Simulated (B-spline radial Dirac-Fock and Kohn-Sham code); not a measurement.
## How the binding energies of Fr⁶¹⁺ add up

System: francium as Fr⁶¹⁺ in the configuration [Ar] 3d8; nuclear rms radius 5.6951 fm (A = 223).

The computed values come from a B-spline atomic structure program: Dirac-Fock (average of configuration) total-energy differences with a finite nucleus, the Breit interaction including its frequency dependence, and self-energy and vacuum-polarisation corrections. Correlation and solid-state effects are left out. Energies are counted from the vacuum level.

All terms are in eV, carry their sign (relaxation lowers the binding energy) and add up to the binding energy; ⟨r⟩ is the mean radius of the orbital in the initial state.

```tsv
subshell	−ε (Koopmans)	relaxation	Gaunt	retardation	QED	binding energy	⟨r⟩ (bohr)
K (1s)	105858.2	-52.35	-435.08	41.03	-210.47	105201.3	0.015
L1 (2s)	22701.1	-17.54	-52.61	3.97	-34.00	22600.9	0.061
L2 (2p1/2)	21991.5	-21.85	-87.91	8.51	-2.02	21888.2	0.050
L3 (2p3/2)	19055.4	-17.83	-57.39	13.04	-4.35	18988.8	0.059
M1 (3s)	8322.3	-2.61	-12.12	1.05	-8.58	8300.0	0.155
M2 (3p1/2)	8015.1	-3.27	-19.74	1.82	-0.87	7993.0	0.146
M3 (3p3/2)	7295.2	-2.47	-12.88	3.10	-1.35	7281.6	0.161
M4,5 (3d)	6755.7	-3.48	-7.94	1.17	0.20	6745.6	0.143
```

For the deepest level, K (1s), the Breit terms make up -0.375 % of the binding energy, QED -0.200 % and orbital relaxation -0.050 %.

Spin-orbit splittings: 2p 2899.4 eV, 3p 711.4 eV.

Going to the tabulated ground configuration of the next ion removes an electron from M4,5 (3d), computed at 6745.6 eV. NIST lists 6678 ± 12 eV as the ionisation energy of this species (theoretical), -67.62 eV from the computed value. Where a p, d or f shell is open in either ion the computed value averages over both j values and all terms, while the table refers to the lowest levels; that difference holds spin-orbit splitting (largest in heavy or highly charged ions), term energies where several electrons share open shells, and correlation, and it can reach 10 % or more.
